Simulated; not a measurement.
Reactions of AsH$_{6}$NSi, SMILES `[SiH3]N[AsH2]`.

Program: an electronic-structure code. Geometries: PBE0-D4/def2-TZVP. ΔE: electronic, gas phase. CBS: MP2 limit from def2 TZ/QZ plus the TZ coupled-cluster correction, frozen cores. This one scheme is used for every species. Functionals use def2-TZVPP. For As, Ge, Se outer-core shells are correlated without core-valence functions, which leaves a few kJ/mol of doubt a bond. Scalar relativity is left out up to krypton. One conformer a species, not always the lowest.

| reaction | CCSD(T)/CBS(def2) (kJ/mol) |
| --- | --- |
| `[SiH3]N[AsH2]` + `CN[SiH3]` → `CN([SiH3])[AsH2]` + `N[SiH3]` | -1 |
| `[SiH3]N[AsH2]` + `S[S][GeH3]` → `[GeH3][S]S[AsH2]` + `N[SiH3]` | ? |
| `[SiH3]N[AsH2]` + `[OH][GeH2][SH]` → `[SiH3][O][GeH2][SH]` + `N[AsH2]` | -45 |
| `[SiH3]N[AsH2]` + `N[SiH](N)O[SiH3]` → `[SiH3]O[AsH2]` + `N[SiH](N)N[SiH3]` | 55 |
| `[SiH3]N[AsH2]` + `O=CO` → `O=CO[SiH3]` + `N[AsH2]` | ? |
| `[SiH3]N[AsH2]` + `COC(F)[SeH]` → `C[AsH]N[SiH3]` + `OC(F)[SeH]` | -75 |
| `[SiH3]N[AsH2]` + `OC[SiH2][SiH2]O` → `OC[SiH2][AsH2]` + `O[SiH2]N[SiH3]` | -153 |
| `[SiH3]N[AsH2]` + `C[SiH](O)F` → `C[Si](O)(F)[SiH3]` + `N[AsH2]` | 67 |
| `[SiH3]N[AsH2]` + `N=C(F)F` → `FC(F)=N[SiH3]` + `N[AsH2]` | 7 |
| `[SiH3]N[AsH2]` + H–F → `F[SiH3]` + `N[AsH2]` | ? |

Question: Fill in the missing values. (Estimate.)

Answer: Computed: `[SiH3]N[AsH2]` + `S[S][GeH3]` → `[GeH3][S]S[AsH2]` + `N[SiH3]`: -54.0 kJ/mol; `[SiH3]N[AsH2]` + `O=CO` → `O=CO[SiH3]` + `N[AsH2]`: -23.8 kJ/mol; `[SiH3]N[AsH2]` + H–F → `F[SiH3]` + `N[AsH2]`: -69.7 kJ/mol.

Largest T1 diagnostic: 0.016, for `O=CO`.

Wall-clock times of runs on species here (2 to 14 atoms): PBE0-D4/def2-TZVPP single point (26 runs), 0.15 to 12 s each on 2 to 4 threads, plus one NVIDIA H100 GPU for one of the runs; PBE0-D4/def2-TZVP vibrational analysis (20 runs), 1.2 s to 5.5 min each on 2 to 4 threads. They ran on various AMD EPYC, Arm Neoverse and Intel Xeon processors (where recorded). Some hosts and some GPUs were shared with other jobs. The program was a development build.
